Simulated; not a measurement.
Isolated molecules relaxed with PBE0-D4/def2-TZVP; ΔE leaves out vibrations. CCSD(T)/CBS is the MP2 limit (def2-TZVPP, def2-QZVPP) plus CCSD(T) − MP2 in def2-TZVPP, frozen cores. Functionals use def2-TZVPP. def2 core potentials past Kr. For Sb outer-core shells are correlated without core-valence functions, which leaves a few kJ/mol of doubt a bond. Each species was taken in one conformer, which may not be the lowest.

Reaction (isomerisation): `[SiH3]C[O][SbH2]` → `C[SiH](O)[SbH2]`

CCSD(T)/CBS gives -246.2 kJ/mol.

Problem. Another level gave -236.9 kJ/mol. Which?
A. r2SCAN-D4/def2-TZVPP
B. MP2/def2-TZVPP
C. PBE/def2-TZVPP
D. SCS-MP2/def2-TZVPP

Solution. C. PBE -236.9, r2SCAN-D4 -245.9, SCS-MP2/def2-TZVPP -241.0, MP2/def2-TZVPP -255.2 kJ/mol.

Largest T1 diagnostic among the species: 0.014.

From PBE to PBE0 (25 % exact exchange), in def2-TZVPP and without D4, ΔE moves by −12.3 kJ/mol.

CCSD(T)/CBS has its own doubt, a few kJ/mol and more with outer-core shells, so smaller differences from it don't rank the levels.

Wall times of runs on species here (11 atoms): PBE0-D4/def2-TZVPP single point (2 runs), 3.5 s each; CCSD(T)/def2-TZVPP single point (2 runs), 4.1 min each. They ran on 4 threads of Arm Neoverse V1. The hosts were shared, so the times are rough. The program was a development build.
